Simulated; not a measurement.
Reactions of Al₂BFH₄O (`F[B]([AlH2])[O][AlH2]`).

Calculated with an electronic-structure code (gas phase, PBE0-D4/def2-TZVP geometries, no zero-point term in ΔE). CCSD(T)/CBS adds triple-zeta CCSD(T) − MP2 to the extrapolated MP2 energy (def2 sets, frozen cores). This one scheme is used for every species, atoms too. Open shells (•) are unrestricted, without spin–orbit coupling. Spin–orbit coupling would lower the free atoms: a little for Al, B, F, O. Each species was taken in one conformer, which may not be the lowest. Close contacts that the SMILES don't draw, and that count in the energies: Al···N 2.15 Å in `NC(F)[B](F)[AlH2]`.

Problem. Order these by ΔE at CCSD(T)/CBS, lowest first. (Best estimate.)
A. `F[B]([AlH2])[O][AlH2]` + H–F → `F[B](F)[AlH2]` + `[OH][AlH2]`
B. `F[B]([AlH2])[O][AlH2]` + SiH₄ → `F[B]([AlH2])[SiH3]` + `[OH][AlH2]`
C. `F[B]([AlH2])[O][AlH2]` + H₂ → `F[BH][AlH2]` + `[OH][AlH2]`
D. `F[B]([AlH2])[O][AlH2]` → 2 Al• + B• + F• + 4 H• + O•
E. `F[B]([AlH2])[O][AlH2]` + `FB1CC1` → `F[B](F)[AlH2]` + `[AlH2][O]B1CC1`
F. `F[B]([AlH2])[O][AlH2]` + `CCCCl` → `C[B](F)[AlH2]` + `[AlH2][O]CCCl`
G. `F[B]([AlH2])[O][AlH2]` + `NCF` → `NC(F)[B](F)[AlH2]` + `[OH][AlH2]`
H. `F[B]([AlH2])[O][AlH2]` + CH₄ → `C[B](F)[AlH2]` + `[OH][AlH2]`

Solution. E (-3.4 kcal/mol), A (-1.1 kcal/mol), G (+30.5 kcal/mol), C (+35.1 kcal/mol), H (+37.8 kcal/mol), B (+45.6 kcal/mol), F (+48.1 kcal/mol), D (+727.2 kcal/mol).

Largest T1 diagnostic: 0.018, for Al•.

Wall-clock times of runs on species here (2 to 11 atoms): PBE0-D4/def2-TZVP relaxation (16 runs), 0.15 s to 2.2 min each; PBE0-D4/def2-TZVP vibrational analysis (15 runs), 0.15 s to 3.3 min each. They ran on 2 to 4 threads of Arm Neoverse V1 or Arm Neoverse V2 (where recorded). Some hosts were shared, so the times are rough. The program was a development build.
